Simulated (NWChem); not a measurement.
System: Ga₂H₆; SMILES of its parts [GaH3].[GaH3]

Here is an NWChem input.

```
start job
memory heap 200 mb stack 900 mb global 1100 mb
geometry units angstroms
  Ga     1.321250    -0.033100    -0.003974
  Ga    -1.321250     0.033100     0.004215
  H     -0.008248     1.257939     0.012591
  H      2.055719     0.004046     1.360548
  H      2.047084    -0.002444    -1.373510
  H      0.008346    -1.257865     0.018511
  H     -2.047084     0.002444     1.373510
  H     -2.055719    -0.004046    -1.360548
end
basis spherical
  Ga library 6-31g*
  H library 6-31g*
end
dft
  xc hfexch
  iterations 150
end
driver
  maxiter 150
  linopt 0
end
task dft optimize
```

Output (shortened):

```
             Northwest Computational Chemistry Package (NWChem) 7.3.0
             --------------------------------------------------------

 C2  symmetry detected

                             Geometry "geometry" -> ""
                             -------------------------

 Output coordinates in angstroms (scale by  1.889725989 to convert to a.u.)

  No.       Tag          Charge          X              Y              Z
 ---- ---------------- ---------- -------------- -------------- --------------
    1 Ga                  31.0000     1.32166977    -0.00171604    -0.00044675
    2 Ga                  31.0000    -1.32166977     0.00171604    -0.00044675
    3 H                    1.0000    -0.03815566     1.25735404     0.01498387
    4 H                    1.0000     2.05081426     0.04951386     1.36647242
    5 H                    1.0000     2.05081426     0.04951386    -1.36760692
    6 H                    1.0000     0.03815566    -1.25735404     0.01498387
    7 H                    1.0000    -2.05081426    -0.04951386     1.36647242
    8 H                    1.0000    -2.05081426    -0.04951386    -1.36760692

 Effective nuclear repulsion energy (a.u.)     291.3189546782

      Symmetry information
      --------------------

 Group name             C2
 Group number              4
 Group order               2
 No. of unique centers     4

                                Z-matrix (autoz)
                                --------

 Units are Angstrom for bonds and degrees for angles

[...]

      ----------------------
      Optimization converged
      ----------------------

  Step       Energy      Delta E   Gmax     Grms     Xrms     Xmax
  ---- ---------------- -------- -------- -------- -------- --------
@   11   -3849.36793669 -3.8D-07  0.00005  0.00001  0.00049  0.00093
                                     ok       ok       ok       ok

                                Z-matrix (autoz)
                                --------

 Units are Angstrom for bonds and degrees for angles

      Type          Name      I     J     K     L     M      Value     Gradient
      ----------- --------  ----- ----- ----- ----- ----- ---------- ----------
    1 Stretch                  1     2                       2.66516    0.00005
    2 Stretch                  1     3                       1.78597    0.00002
    3 Stretch                  1     4                       1.56619    0.00000
    4 Stretch                  1     5                       1.56621    0.00000
    5 Stretch                  1     6                       1.78576    0.00001
    6 Stretch                  2     3                       1.78576    0.00001
    7 Stretch                  2     6                       1.78597    0.00002
    8 Stretch                  2     7                       1.56619    0.00000
    9 Stretch                  2     8                       1.56621    0.00000
   10 Bend                     1     2     3                41.74241   -0.00001
   11 Bend                     1     2     6                41.73628   -0.00001
   12 Bend                     1     2     7               115.31659    0.00001
   13 Bend                     1     2     8               115.09187    0.00000
   14 Bend                     1     3     2                96.52131    0.00002
   15 Bend                     1     6     2                96.52131    0.00002
   16 Bend                     2     1     3                41.73628   -0.00001
   17 Bend                     2     1     4               115.31659    0.00001
   18 Bend                     2     1     5               115.09187    0.00000
   19 Bend                     2     1     6                41.74241   -0.00001
   20 Bend                     3     1     4               108.53403    0.00001
   21 Bend                     3     1     5               108.51068    0.00001
   22 Bend                     3     1     6                83.47850   -0.00002
   23 Bend                     3     2     6                83.47850   -0.00002
   24 Bend                     3     2     7               108.53922    0.00001
   25 Bend                     3     2     8               108.52583    0.00001
   26 Bend                     4     1     5               129.59154   -0.00001
   27 Bend                     4     1     6               108.53922    0.00001
   28 Bend                     5     1     6               108.52583    0.00001
   29 Bend                     6     2     7               108.53403    0.00001
   30 Bend                     6     2     8               108.51068    0.00001
   31 Bend                     7     2     8               129.59154   -0.00001
   32 Torsion                  1     3     2     6           0.14939    0.00000
   33 Torsion                  1     3     2     7         107.55373    0.00001
   34 Torsion                  1     3     2     8        -107.23052    0.00000
   35 Torsion                  1     6     2     3          -0.14941   -0.00000
   36 Torsion                  1     6     2     7        -107.55930   -0.00000
   37 Torsion                  1     6     2     8         107.24670   -0.00000
   38 Torsion                  2     3     1     4        -107.55930   -0.00000
   39 Torsion                  2     3     1     5         107.24670   -0.00000
   40 Torsion                  2     3     1     6          -0.14941   -0.00000
   41 Torsion                  2     6     1     3           0.14939    0.00000
   42 Torsion                  2     6     1     4         107.55373    0.00001
   43 Torsion                  2     6     1     5        -107.23052    0.00000
   44 Torsion                  3     1     2     6        -179.77705    0.00000
   45 Torsion                  3     1     2     7         -89.89407    0.00000
   46 Torsion                  3     1     2     8          90.12481    0.00000
   47 Torsion                  3     2     1     4          89.88298   -0.00000
   48 Torsion                  3     2     1     5         -90.09814   -0.00000
   49 Torsion                  3     2     1     6         179.77705   -0.00000
   50 Torsion                  4     1     2     6         -89.89407    0.00000
   51 Torsion                  4     1     2     7          -0.01109   -0.00000
   52 Torsion                  4     1     2     8        -179.99221    0.00000
   53 Torsion                  5     1     2     6          90.12481    0.00000
   54 Torsion                  5     1     2     7        -179.99221    0.00000
   55 Torsion                  5     1     2     8           0.02667    0.00000
   56 Torsion                  6     1     2     7          89.88298   -0.00000
   57 Torsion                  6     1     2     8         -90.09814   -0.00000

                         Geometry "geometry" -> "geometry"
                         ---------------------------------

 Output coordinates in angstroms (scale by  1.889725989 to convert to a.u.)

[...]
```

Level: Hartree-Fock/6-31G* (spherical d).
